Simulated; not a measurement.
Reactions of CH₆ClNOSi, SMILES `CO[SiH](N)Cl`.

Program: an electronic-structure code. Geometries: PBE0-D4/def2-TZVP. ΔE: electronic, gas phase. CCSD(T)/CBS is the MP2 limit (def2-TZVPP, def2-QZVPP) plus CCSD(T) − MP2 in def2-TZVPP, frozen cores. This one scheme is used for every species, atoms too. DFT in def2-TZVPP. No spin–orbit coupling; open shells (•) take unrestricted orbitals. Spin–orbit coupling would lower the free atoms: a little for Cl. For Br, Se outer-core shells are correlated without core-valence functions, so the limit isn't a true one: a few kJ/mol of doubt a bond, and 10 to 20 or more in all where bonds break to atoms. Scalar relativity is left out up to krypton. Each species was taken in one conformer, which may not be the lowest.

```csv
reaction,PBE0-D4 (kJ/mol),HF/CBS(def2) (kJ/mol),PBE-D4 (kJ/mol),CCSD/CBS(def2) (kJ/mol),CCSD(T)/CBS(def2) (kJ/mol)
`CO[SiH](N)Cl` + HBr → `N[SiH](Cl)Br` + CH₃OH,8,23,7,15,14
`CO[SiH](N)Cl` + `C=NC(C)=N` → `C[SiH](N)Cl` + `C=NC(=N)OC`,69,87,66,84,82
`CO[SiH](N)Cl` + `CS[Si]O` → `CS[SiH](N)Cl` + `CO[Si]O`,3,6,3,2,2
`CO[SiH](N)Cl` + HBr → `CO[SiH](N)Br` + HCl,4,8,4,3,3
`CO[SiH](N)Cl` + `O[Si@H](Cl)[Si@@H](O)F` → `CO[Si@H](Cl)[Si@H](O)Cl` + `N[SiH](O)F`,-15,-17,-13,-17,-17
`CO[SiH](N)Cl` + `O[SiH3]` → `CO[SiH](N)O[SiH3]` + HCl,-18,-33,-14,-26,-25
2 `CO[SiH](N)Cl` → `CO[Si@@H](N)[Si@@H](N)OC` + Cl₂,409,460,385,430,424
`CO[SiH](N)Cl` + `N#CC[SeH]` → `CO[SiH](Cl)C#N` + `NC[SeH]`,89,90,84,86,85
`CO[SiH](N)Cl` + H₂O → `N[SiH](O)Cl` + CH₃OH,0,-4,-1,2,3
`CO[SiH](N)Cl` → Cl• + `CO[SiH]N`•,492,389,489,498,506
```

Largest T1 diagnostic: 0.014, for `C=NC(=N)OC`.

Wall times of runs on species here (2 to 20 atoms): PBE-D4/def2-TZVPP single point (25 runs), 0.25 to 13 s each on 2 to 4 threads, plus one NVIDIA H100 GPU for 3 of the runs; PBE0-D4/def2-TZVP vibrational analysis (19 runs), 0.8 s to 4 min each on 2 to 4 threads, plus one NVIDIA H100 GPU for one of the runs. They ran on various AMD EPYC, Arm Neoverse and Intel Xeon processors (where recorded). Some hosts and some GPUs were shared, and the program was a development build.
